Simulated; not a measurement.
PBE exchange is replaced step by step with exact exchange (0 % is PBE, 25 % PBE0; no dispersion term), basis def2-SVP. System: Hf(C5H4Me)2(CCH)2 (C₁₆H₁₆Hf). The state is a singlet with charge 0. Geometry: PBE-D4/def2-SVP.

Geometry of the singlet:

| atom | x (Å) | y (Å) | z (Å) |
| --- | --- | --- | --- |
| Hf1 | -0.170 | -0.033 | 0.278 |
| C2 | 0.498 | -2.281 | -0.768 |
| C3 | 1.567 | -3.127 | -0.143 |
| C4 | -0.905 | -2.340 | -0.490 |
| C5 | -1.572 | -1.374 | -1.298 |
| C6 | -0.582 | -0.708 | -2.089 |
| C7 | 0.686 | -1.273 | -1.766 |
| H8 | 2.536 | -2.591 | -0.124 |
| H9 | 1.708 | -4.069 | -0.714 |
| H10 | 1.301 | -3.393 | 0.899 |
| H11 | -1.378 | -3.006 | 0.240 |
| H12 | -2.653 | -1.187 | -1.320 |
| H13 | -0.766 | 0.078 | -2.832 |
| H14 | 1.652 | -0.976 | -2.191 |
| C15 | -0.562 | 2.452 | -0.164 |
| C16 | 0.241 | 3.206 | -1.182 |
| C17 | -1.799 | 1.772 | -0.383 |
| C18 | -2.251 | 1.229 | 0.860 |
| C19 | -1.299 | 1.586 | 1.862 |
| C20 | -0.256 | 2.321 | 1.231 |
| H21 | 1.327 | 3.100 | -0.993 |
| H22 | -0.007 | 4.289 | -1.150 |
| H23 | 0.036 | 2.850 | -2.211 |
| H24 | -2.322 | 1.701 | -1.346 |
| H25 | -3.170 | 0.651 | 1.020 |
| H26 | -1.347 | 1.311 | 2.921 |
| H27 | 0.643 | 2.714 | 1.720 |
| C28 | -0.233 | -1.174 | 2.172 |
| C29 | -0.176 | -1.822 | 3.228 |
| H30 | -0.114 | -2.376 | 4.157 |
| C31 | 1.968 | 0.543 | 0.189 |
| C32 | 3.173 | 0.838 | 0.186 |
| H33 | 4.227 | 1.088 | 0.200 |

In the def2 sets Hf takes a core potential; there is no spin–orbit coupling.

```csv
exact exchange (%),HOMO (eV),LUMO (eV),gap (eV)
0,-5.55,-2.46,3.09
5,-5.76,-2.31,3.44
10,-5.96,-2.16,3.80
15,-6.17,-2.00,4.16
25,-6.58,-1.69,4.89
35,-6.99,-1.37,5.61
50,-7.61,-0.89,6.71
```

Time and hardware: 7 timed runs behind this (inputs of 33 atoms) took 10 to 16 s of wall time each (median 12 s), on one NVIDIA H100 GPU, with 2 threads of AMD EPYC 7R13. Of these: PBE-D4/def2-SVP single point, 11 s. Launch command: `dft run in.yaml --threads 2 --pin off --events-out ev --progress --plain --max-ram 32768MiB --backend cuda --devices 0, --max-vram 18GiB`. The hosts and some GPUs were shared, and the program was a development build.
